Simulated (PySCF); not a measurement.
Compound: C₅H₅F₃N (doublet state).
Geometry (GFN2-xTB, Å), atoms numbered from 1 in this order:
```
atom  x, y, z in Å
F1     1.0417    1.0916   -1.3202
C2     1.4722    0.6827   -0.1187
F3     2.6460    0.0685   -0.3075
F4     1.7308    1.7997    0.5860
C5     0.4498   -0.2089    0.5957
C6     0.1676   -1.4141   -0.2930
C7    -1.0555   -1.2943   -0.7377
C8    -1.8063   -0.1328   -0.2228
N9    -0.8485    0.4413    0.7397
H10    0.8712   -0.4571    1.5796
H11    0.9156   -2.1489   -0.5097
H12   -2.0867    0.5588   -1.0250
H13   -2.7108   -0.4383    0.3110
H14   -0.7878    1.4513    0.7004
```

The hyperfine couplings belong to this conformer and change with its torsions.

The species is `FC(F)(F)[C@@H]1C=[C]CN1` [radical].

Method used: UKS B3LYP, pcH-1 on C F H N, non-relativistic, mean-field spin-orbit, GIAO in PySCF. Geometry: GFN2-xTB; no solvent, vibrations or thermal averaging. The geometry wasn't refined by DFT: couplings that depend on bond lengths, twists or pyramidal angles can differ widely from those at the functional's own minimum. No stability test was run, so a lower SCF solution isn't excluded.

Q: Break the g tensor into its mass correction, gauge correction and orbital-Zeeman/spin–orbit terms.

A: 
```
                    Δg (ppm)     1     2     3
relativistic mass correction  -169  -169  -169
            gauge correction    44     8    -9
   orbital Zeeman/spin–orbit  -517   -31   403
                       total  -642  -192   225
```

So g = 2.00168, 2.00213, 2.00254 and g_iso = 2.00212; the tensor is rhombic: the two nearest values differ by 48 % of g3 − g1. 

Q: How much does each term add to the isotropic shift?

A: The mass correction -169, the orbital-Zeeman/spin–orbit term -48 and the gauge correction 14 ppm, for a total of -203 ppm. The mass correction is the largest in size. The mass correction is the same along every axis, so the anisotropy comes from the other two: their spans along these axes are 53 (gauge) and 920 ppm (orbital Zeeman/spin–orbit).

Q: What effective moment and Curie constant follow for a powder?

A: With the mean of g² = 4.0085 and S(S+1) = 0.75: μ_eff = √(⟨g²⟩S(S+1)) = 1.734 μB and χT = 0.12505·⟨g²⟩·S(S+1) = 0.376 cm³ K/mol (cgs; spin-Hamiltonian part alone).

Q: In a frozen sample, at which fields do the three g values resonate at 9.5, 34, 94 and 263 GHz (hyperfine left aside), and which band first spreads them over more than twice a line width of 1.0 mT?

A: 
```csv
band,GHz,B(g3) mT,B(g2) mT,B(g1) mT,spread mT
X,9.5,338.95,339.02,339.09,0.15
Q,34.0,1213.07,1213.32,1213.59,0.53
W,94.0,3353.78,3354.48,3355.23,1.45
J,263.0,9383.44,9385.39,9387.50,4.06
```

The spread grows in proportion to the frequency. J band is the first where it exceeds 2.0 mT.

The largest Mulliken spin populations are on C7 (+1.00), C6 (-0.13) and C5 (+0.07). C7 is the only atom above +0.15. The positive populations add up to 1.15 and the negative ones to -0.15, together 2S = 1.

The HOMO–LUMO gaps are 6.47 eV among the α and 3.53 eV among the β orbitals.

Cost: the PySCF run behind this (14 atoms in its input) took 85 s on one thread of Arm Neoverse V1, with a peak memory of 1 GiB. The host was shared, so the time is rough.
